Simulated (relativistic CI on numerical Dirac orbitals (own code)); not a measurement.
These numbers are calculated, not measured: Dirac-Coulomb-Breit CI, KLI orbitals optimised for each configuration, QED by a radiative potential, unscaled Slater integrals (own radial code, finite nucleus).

The strongest absorption lines from the ground level of an ion, among the configurations computed and to levels below about 4060 eV (vacuum wavelength in Å, gf): 3.1777 (0.11), 3.1869 (0.83), 3.1882 (0.61), 3.1945 (0.42), 3.1979 (0.089), 14.302 (1.9), 14.989 (1.3), 15.506 (0.12).

Which ion is it?
A. Sg81+
B. Fm77+
C. Cn87+
D. Fm75+

D. Fm75+ has 25 electrons and the ground level 3s2 3p6 3d7 4F_9/2; the strongest line goes to 3s2 3p5 3d8 2F°_7/2. The pattern of lines fixes the number of electrons, and along that sequence the line energies rise steadily with the charge (about as its square where n changes within one kind of shell, about linearly where n is kept but much faster in heavy ions where fine structure, which grows about as Z⁴, sets the gap, and irregularly where shells cross), which fixes Z. Configurations outside the model, such as inner-shell arrays, can give stronger lines. At this charge energies of transitions that change n are usually good to better than 1 %, and those within a shell (Δn = 0) to a few per cent.

LS names give the leading component of a level, which can be under half, so a name can repeat, a term be missing and a line seem to break the LS rules.

The run behind this took 1.5 s (wall time) on one thread (processor not recorded).
